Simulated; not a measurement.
`CB(F)[SeH]` and `[CH3][In]([F])[SeH]` differ in one element.

PBE0-D4/def2-TZVP geometries, multiplicity 1. Each molecule was computed in one conformer, which needn't be the lowest.

Elements past krypton have def2 core potentials. Scalar relativity is left out up to krypton.

| property | `CB(F)[SeH]` |
| --- | --- |
| LUMO energy (B3LYP/def2-TZVPP) / eV | -0.54 |
| LUMO energy (PBE/def2-TZVPP) / eV | -1.29 |
| LUMO energy (ωB97M-V/def2-TZVPP) / eV | 1.71 |
| HOMO–LUMO gap (PBE/def2-TZVPP) / eV | 5.09 |
| HOMO energy (PBE/def2-TZVPP) / eV | -6.38 |
| HOMO–LUMO gap (PBE0/def2-TZVPP) / eV | 7.17 |

**Question.** What does the change do to each property? (Best estimate.)

**Answer.** The calculation gave: 
| property | `[CH3][In]([F])[SeH]` | shift |
| --- | --- | --- |
| LUMO energy (B3LYP/def2-TZVPP) / eV | -1.62 | -1.08 |
| LUMO energy (PBE/def2-TZVPP) / eV | -2.14 | -0.85 |
| LUMO energy (ωB97M-V/def2-TZVPP) / eV | 0.33 | -1.38 |
| HOMO–LUMO gap (PBE/def2-TZVPP) / eV | 4.04 | -1.05 |
| HOMO energy (PBE/def2-TZVPP) / eV | -6.19 | 0.19 |
| HOMO–LUMO gap (PBE0/def2-TZVPP) / eV | 6.02 | -1.15 |

With PBE0 the HOMO rises by 0.19 eV and the LUMO falls by 0.96 eV, so the gap narrows by about 1.15 eV. PBE moves the HOMO by 0.19 eV and ωB97M-V by 0.18 eV.

B3LYP here is the variant with VWN-RPA as its local correlation; programs differ in this.

Spin–orbit coupling is left out; it splits and shifts lone-pair levels of the heavy atoms by tenths of an eV.

Positive LUMOs are unbound, so they and the gaps depend on the basis.

Wall-clock times of runs on species here (8 atoms): PBE0-D4/def2-TZVPP single point (2 runs), 1.9 to 3.3 s each; B97M-V/def2-TZVPP single point (2 runs), 5.5 to 9 s each; wB97M-V/def2-TZVPP single point (2 runs), 7 to 12 s each; PBE0-D4/def2-TZVP relaxation (2 runs), 17 to 33 s each; PBE0-D4/def2-TZVP vibrational analysis (2 runs), 75 s to 1.9 min each. They ran on 2 to 4 threads (processor not recorded). The program was a development build.
